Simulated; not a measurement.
Task: Excited configurations of Fr I: one electron is placed in a higher orbital outside [Rn]. The ground configuration is [Rn] 7s1. All-electron calculation, scalar-relativistic Kohn-Sham, PBE, spin-unpolarised, spherical densities, point nucleus. Program: a radial shooting solver on a logarithmic mesh with Libxc functionals. Excitation = E - E(ground); binding = E(ion) - E, where the ion is the core of charge +1; n* = 1/sqrt(2 binding) in atomic units, and the quantum defect is n - n*.

| outer orbital | excitation (eV) | binding (eV) | n* | quantum defect | eigenvalue (eV) | <r> (bohr) |
|---|---|---|---|---|---|---|
| 5f | 3.121 | 0.914 | 3.857 | 1.143 | -0.432 | 17.17 |
| 6d | 1.926 | 2.109 | 2.540 | 3.460 | -0.610 | 7.103 |
| 6f | 3.399 | 0.636 | 4.625 | 1.375 | -0.366 | 28.86 |
| 7p | 1.607 | 2.428 | 2.367 | 4.633 | -1.273 | 8.020 |
| 7d | 2.772 | 1.263 | 3.282 | 3.718 | -0.673 | 14.42 |

Estimate the row for 7f.

Result: excitation (eV) 3.573; binding (eV) 0.462; n* 5.426; quantum defect 1.574; eigenvalue (eV) -0.287; <r> (bohr) 43.09. The Delta-SCF ionisation energy is 4.035 eV (NIST Atomic Spectra Database: 4.073 eV, measured). Self-interaction in the functional shifts the binding energies and quantum defects, so they are the method's values and not measured ones. Spin polarisation and multiplet splitting are left out, so open shells lie too high by an amount that depends on their filling.

Beside tabulated values, note that spin-unpolarised runs miss the spin-polarisation part of the exchange energy of open shells, and scalar-relativistic runs lack spin-orbit coupling.

Run times: 8 timed runs behind this needed 0.22 to 0.37 s of wall time each (median 0.26 s), on one thread (processor not recorded).
